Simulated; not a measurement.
Reaction (formal exchange of groups at a B–F bond): `FB1CS1` + `CCC[TeH]` → `[TeH]B1CS1` + `CCCF`

Isolated molecules relaxed with PBE0-D4/def2-TZVP; ΔE leaves out vibrations. CBS: MP2 limit from def2 TZ/QZ plus the TZ coupled-cluster correction, frozen cores. DFT in def2-TZVPP. B3LYP here is the variant with VWN-RPA as its local correlation; programs differ in this. Elements past krypton have def2 core potentials. For Te outer-core shells are correlated without core-valence functions, which leaves a few kJ/mol of doubt a bond. One conformer a species, not always the lowest.

Question: Is it downhill or uphill in electronic energy at CCSD(T)/CBS, and by how much? (An estimate is asked.)

Answer: The calculation gave: Uphill: ΔE = +90.9 kJ/mol.

Question: What do these levels give: PBE0-D4, B3LYP-D4, PBE, PBE0, B3LYP, MP2/def2-TZVPP? (An estimate is asked.)

Answer: Computed: PBE0-D4 82.8, B3LYP-D4 89.9, PBE 81.3, PBE0 82.4, B3LYP 89.2, MP2/def2-TZVPP 91.9 kJ/mol.

Largest T1 diagnostic among the species: 0.014.

Wall times of runs on species here (6 to 12 atoms): PBE0-D4/def2-TZVPP single point (4 runs), 1.7 to 3.2 s each; PBE0-D4/def2-TZVP vibrational analysis (3 runs), 62 s to 1.9 min each. They ran on 2 to 4 threads of various Arm Neoverse and Intel Xeon processors. The hosts were shared, and the program was a development build.
